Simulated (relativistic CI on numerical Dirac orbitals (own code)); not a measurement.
# Electric-dipole lines of No III

Method of calculation: Dirac-Coulomb-Breit CI, orbitals from a KLI potential per configuration, model QED (radiative potential, 1s self-energy scaled to tabulated hydrogen-like ionisation energies), valence Slater integrals scaled by 0.85, P86 correlation energy added to each configuration (own radial code, finite nucleus).

Configurations in the expansion (outside the closed core [Xe] 4f14 5d10 6s2): 5f14 6p6, 5f13 6p6 7s, 5f13 6p6 6d, 5f13 6p6 7p, 5f13 6p6 8s, 5f14 6p5 6d, 5f13 6p6 6f, 5f13 6p6 7d, 5f13 6p6 8p, 5f13 6p6 9s, 5f13 6p6 8d, 5f13 6p6 9p, 5f13 6p6 7f, 5f13 6p6 5g, 5f14 6p5 6f, 5f14 6p5 7s. Double excitations out of closed p, d and f shells are left out; levels of such configurations are missing from the list, as are those of other unlisted configurations, and high levels can miss mixing partners.

```
λ vac (Å)                   Lower                    Upper   A (s⁻¹)  log gf  S velocity/length
   1083.1   5f13 6p6 6d 3H°_5 [5]    5f13 6p6 6f 1I_6 [57]  1.92e+09    0.64               0.93
   1117.0   5f13 6p6 6d 3H°_6 [7]    5f13 6p6 6f 3I_7 [58]  2.02e+09    0.75               0.91
   1133.3  5f13 6p6 6d 3H°_5 [20]    5f13 6p6 6f 3I_6 [92]  1.97e+09    0.69               0.92
   1182.5  5f13 6p6 6d 3G°_5 [15]    5f13 6p6 6f 3H_6 [65]  1.55e+09    0.63               0.89
   1860.0   5f13 6p6 7s 3F°_4 [2]    5f13 6p6 7p 3F_4 [31]  5.39e+08    0.40               0.92
   1882.9   5f13 6p6 7s 1F°_3 [3]    5f13 6p6 7p 3F_4 [31]  3.49e+08    0.22               0.92
   1906.7   5f13 6p6 7s 1F°_3 [3]    5f13 6p6 7p 1F_3 [30]  7.14e+08    0.44               0.92
   1917.3   5f13 6p6 7s 3F°_4 [2]    5f13 6p6 7p 3G_5 [28]  9.62e+08    0.77               0.93
   1930.2  5f13 6p6 7s 3F°_3 [12]    5f13 6p6 7p 3G_4 [35]  9.05e+08    0.66               0.93
   1934.0   5f13 6p6 7s 1F°_3 [3]    5f13 6p6 7p 1D_2 [29]  9.79e+08    0.44               0.91
   2346.7   5f13 6p6 7p 3G_5 [28]   5f13 6p6 7d 3H°_6 [44]  8.55e+08    0.96               0.89
   2352.4   5f13 6p6 7p 3G_4 [35]   5f13 6p6 7d 3H°_5 [78]  8.48e+08    0.89               0.89
   2557.1   5f13 6p6 7s 3F°_4 [2]    5f13 6p6 7p 3D_3 [26]  3.78e+08    0.41               0.86
   2580.4   5f13 6p6 7s 1F°_3 [3]    5f13 6p6 7p 3G_4 [27]  2.82e+08    0.40               0.86
   2682.9   5f13 6p6 6d 3H°_6 [7]    5f13 6p6 7p 3G_5 [28]  2.27e+08    0.43               0.66
   3984.2   5f13 6p6 6f 1I_6 [57]  5f13 6p6 5g 1K°_7 [136]  4.94e+08    1.25               0.78
   3987.2   5f13 6p6 6f 3I_7 [58]  5f13 6p6 5g 3K°_8 [135]  4.98e+08    1.30               0.78
   3999.6   5f13 6p6 6f 3I_6 [92]  5f13 6p6 5g 3K°_7 [180]  4.96e+08    1.25               0.78
   4054.2   5f13 6p6 6f 1H_5 [64]  5f13 6p6 5g 1I°_6 [142]  4.18e+08    1.13               0.77
   4063.1   5f13 6p6 6f 3H_6 [65]  5f13 6p6 5g 3I°_7 [141]  4.27e+08    1.20               0.77
```

Terms are leading LS components. Brackets give the number of a level in order of energy, since labels repeat. The list gives strong lines, with weight on those to low levels, among the lowest 198 of 217 levels, so that lines to higher ones, which can be the strongest, are missing, and without lines across small gaps between configurations, and without 32 lines that miss the measured interval by over 3.5 %, start from a term whose rates miss tabulated ones by over 60 %, have gauges far apart or, lacking measured levels, span too small a gap for the errors found; lines with a level outside our table were not tested and can miss by more. Levels whose partners in the same complex of configurations lie outside the list can be far off, and so can their lines. Rates are taken at the computed energies, electric ones in the length gauge. A velocity-to-length ratio far from 1 marks an uncertain rate.

For a near-neutral ion this model can misplace configurations by up to about 10,000 cm⁻¹ (more where the count of f electrons changes) and terms by 10 to 25 % of their spread. Rates follow the energies as ν³ (E1, M1) or ν⁵ (E2), so they and the lifetimes can be off by large factors. The fine structure of a lone outer electron comes out too small, for d and f at times inverted, and misplaced configurations move strength between like terms.

LS names give the leading component of a level, which can be under half, so a name can repeat, a term be missing and a line seem to break the LS rules.

Time and hardware: the calculation behind this took 4.3 s of wall time on one thread of Arm Neoverse N1. The host was shared, so the time is rough.
